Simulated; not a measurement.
Species: the fermium ion Fm62+. Configuration: [Kr] 4d2. Method: Dirac Kohn-Sham, PBE, spin-unpolarised, spherical densities, point nucleus; open shells are shared between the two j in proportion to 2j + 1; computed with a radial shooting solver on a logarithmic mesh with Libxc functionals.

Radial electron density D(r) = 4 pi r^2 rho(r):

| r (bohr) | D(r) (e/bohr) |
|---|---|
| 0.000803 | 29.00 |
| 0.001021 | 38.51 |
| 0.001298 | 50.52 |
| 0.001637 | 64.75 |
| 0.002081 | 82.14 |
| 0.002645 | 101.7 |
| 0.003336 | 121.5 |
| 0.00424 | 140.8 |
| 0.00539 | 155.8 |
| 0.006798 | 163.3 |
| 0.008642 | 162.1 |
| 0.0109 | 153.7 |
| 0.01385 | 143.9 |
| 0.01761 | 143.0 |
| 0.02221 | 157.0 |
| 0.02824 | 181.3 |
| 0.0359 | 195.5 |
| 0.04527 | 183.5 |
| 0.05755 | 156.8 |
| 0.07316 | 152.6 |
| 0.09226 | 174.7 |
| 0.1173 | 172.6 |
| 0.1491 | 118.5 |
| 0.188 | 71.50 |
| 0.239 | 61.40 |
| 0.3039 | 46.30 |
| 0.3832 | 18.25 |
| 0.4872 | 2.913 |
| 0.6193 | 0.1609 |
| 0.781 | 0.002858 |

D(r) has 3 maxima, at r = 0.00742, 0.0365, 0.104 bohr, and minima at 0.0160, 0.0670 bohr, inside which lie 2.13, 10.83 electrons.

The run behind this took 0.11 s of wall time on one thread (processor not recorded).
